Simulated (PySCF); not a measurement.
C6H9NO.
Geometry (GFN2-xTB, Å), atoms numbered from 1 in this order:
```xyz
17
C6H9NO angstrom
C     -1.9556    1.1833   -0.7366
C     -2.2605   -0.0627   -0.3888
N     -1.6980   -0.7825    0.6328
C     -0.5263   -1.2091    0.7431
C      0.5850   -1.1100   -0.2718
C      1.7958   -0.4886    0.4010
C      1.8563    1.0122    0.3189
O      2.6081   -1.1531    0.9903
H     -2.5470    1.7197   -1.4557
H     -1.1476    1.7221   -0.2724
H     -3.1163   -0.5675   -0.8223
H     -0.2779   -1.7405    1.6561
H      0.2525   -0.5265   -1.1303
H      0.8441   -2.1270   -0.5759
H      0.9827    1.4289    0.8176
H      1.8414    1.3338   -0.7203
H      2.7564    1.3797    0.8043
```

Level of theory: TDDFT PBE0/def2-SVPD, vertical, gas phase, core orbitals frozen in the response (PySCF).

Ground-to-excited transition dipoles (e·a0, same axes as the geometry; the sign carries no meaning), for the states with f of 0.002 or more among the lowest 7:

| state | E (eV) | μx | μy | μz |
| --- | --- | --- | --- | --- |
| S1 | 4.097 | -0.475 | 0.385 | -0.215 |
| S2 | 4.413 | 0.020 | -0.180 | 0.094 |
| S3 | 5.323 | -0.350 | -0.082 | 0.072 |
| S4 | 5.962 | 0.597 | -0.279 | 0.146 |
| S5 | 6.145 | -0.344 | -0.424 | 0.135 |
| S6 | 6.322 | 0.022 | 0.053 | -0.282 |
| S7 | 6.381 | 0.346 | -0.827 | 0.401 |

What oscillator strength does each state have?

f = (2/3) ΔE |μ|² with ΔE in hartree (27.2114 eV).

```
state  |μ|² (au)  |μ| (D)      f
   S1      0.420     1.65  0.042
   S2      0.042     0.52  0.005
   S3      0.134     0.93  0.018
   S4      0.456     1.72  0.067
   S5      0.316     1.43  0.048
   S6      0.083     0.73  0.013
   S7      0.964     2.50  0.151
```

What angle do the transition dipoles of S1 and S3 make?

|cos θ| = |μa·μb| / (|μa| |μb|) = 0.50, so θ ≈ 60° (taken between 0 and 90°, since the signs are arbitrary).

What peak molar absorption coefficient would the strongest computed level give as a lone Gaussian band 0.4 eV wide at half height?

ε(max) = 2.175×10⁸ f / FWHM, with the width in cm⁻¹. S7: 2.175×10⁸ × 0.1507 / 3226 ≈ 10000 L mol⁻¹ cm⁻¹.

One conformer stands for the species.

Time and hardware: the TDDFT PBE0/def2-SVPD run behind this (17 atoms in its input) took 76 s on one thread (processor not recorded).
